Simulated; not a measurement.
Ca III, configuration [Ar] (the NIST ground configuration).

Calculated with a radial shooting solver on a logarithmic mesh with Libxc functionals: scalar-relativistic Kohn-Sham, PBE, spin-polarised, spherical densities, point nucleus.

Energy parts (eV):
| part | energy |
|---|---|
| total | -18494.461 |
| kinetic | 18620.878 |
| electron-nucleus | -43651.168 |
| Hartree | 7506.297 |
| exchange-correlation | -970.468 |

Orbitals (lengths in bohr, moments of r in powers of bohr; r(max) is where P^2 peaks):
| orbital | occ. | eigenvalue (eV) | r(max) |
|---|---|---|---|
| 1s | 2 | -3964.966 | 0.05028 |
| 2s | 2 | -429.8280 | 0.2999 |
| 2p | 6 | -350.2035 | 0.2466 |
| 3s | 2 | -62.2360 | 0.9929 |
| 3p | 6 | -43.0597 | 1.046 |

The highest occupied level is 3p at -43.060 eV. Summed over all electrons, <r^2> = 15.34 bohr^2, which gives a Langevin (diamagnetic) susceptibility term of -12.2 x 10^-6 cm^3/mol. The density falls to 0.001 e/bohr^3 at r = 2.99 bohr.

The run behind this needed 0.1 s of wall time on one thread (processor not recorded).
